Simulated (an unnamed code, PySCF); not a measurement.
Gas-phase reaction 2 R1 + R2 + R3 + 2 R4 → 5 P1 + P2, each structure at its B3LYP-D3(BJ)/def2-SVP stationary point, reached from a drawn start (curvature not checked).
R1, CH4 (SMILES C) (charge 0, multiplicity 1):
```xyz
5

C      0.00000     0.00000     0.00000
H      0.63466     0.63466     0.63466
H     -0.63466    -0.63466     0.63466
H      0.63466    -0.63466    -0.63466
H     -0.63466     0.63466    -0.63466
```
P1, H2 (SMILES [H][H]) (charge 0, multiplicity 1):
```tsv
atom	x (Å)	y (Å)	z (Å)
H	0.0000	0.0000	0.3804
H	0.0000	0.0000	-0.3804
```
R2, HCl (SMILES Cl) (charge 0, multiplicity 1):
```xyz
2

Cl     0.0000     0.0000     0.6448
H      0.0000     0.0000    -0.6448
```
R3: NH3 (SMILES N), charge 0, multiplicity 1.
R4: SiH4 (SMILES [SiH4]), charge 0, multiplicity 1.
P2, C2H10ClNSi2 (SMILES C[Si](C)(Cl)N[SiH3]) (charge 0, multiplicity 1):
```xyz
16

Si    -0.397     0.106    -0.582
N      0.935     0.635     0.399
Si     2.313    -0.267     0.985
C     -1.658     1.483    -0.676
C     -1.103    -1.502     0.054
Cl     0.252    -0.271    -2.553
H      1.052     1.648     0.414
H      3.544    -0.057     0.164
H      1.953    -1.710     0.953
H      2.636     0.134     2.387
H     -2.497     1.195    -1.328
H     -1.212     2.400    -1.093
H     -2.059     1.714     0.325
H     -1.946    -1.822    -0.578
H     -1.462    -1.383     1.089
H     -0.349    -2.304     0.039
```

P less R. No zero-point or thermal terms. One arrangement of each flexible species, with no search for the lowest.

Frozen-core correlation throughout.

The values were computed with the unnamed code (Gaussian basis) for Hartree–Fock, density functionals and correlated methods; PySCF for the D3/D4 terms. Each number belongs to the level named beside it.

```json
[
 {"level": "HF/cc-pV(D+d)Z", "reaction energy (kcal/mol)": "5.01"},
 {"level": "PBE-D3(BJ)/def2-TZVPP", "reaction energy (kcal/mol)": "-25.23"},
 {"level": "BLYP/def2-TZVPP", "reaction energy (kcal/mol)": "-13.12"},
 {"level": "BLYP-D3(BJ)/def2-TZVPP", "reaction energy (kcal/mol)": "-26.52"},
 {"level": "MP2/cc-pV(T+d)Z", "reaction energy (kcal/mol)": "-32.74"},
 {"level": "SCS-MP2/cc-pV(T+d)Z", "reaction energy (kcal/mol)": "-25.93"},
 {"level": "SCS-MP2/cc-pV(Q+d)Z", "reaction energy (kcal/mol)": "-27.58"},
 {"level": "CCSD/cc-pV(D+d)Z", "reaction energy (kcal/mol)": "-6.92"},
 {"level": "CCSD(T)/cc-pV(D+d)Z", "reaction energy (kcal/mol)": "?"}
]
```

Task: Fill in the missing entries.

Result: 
- CCSD(T)/cc-pV(D+d)Z, reaction energy (kcal/mol): -9.90

The unnamed code is a first-principles code.
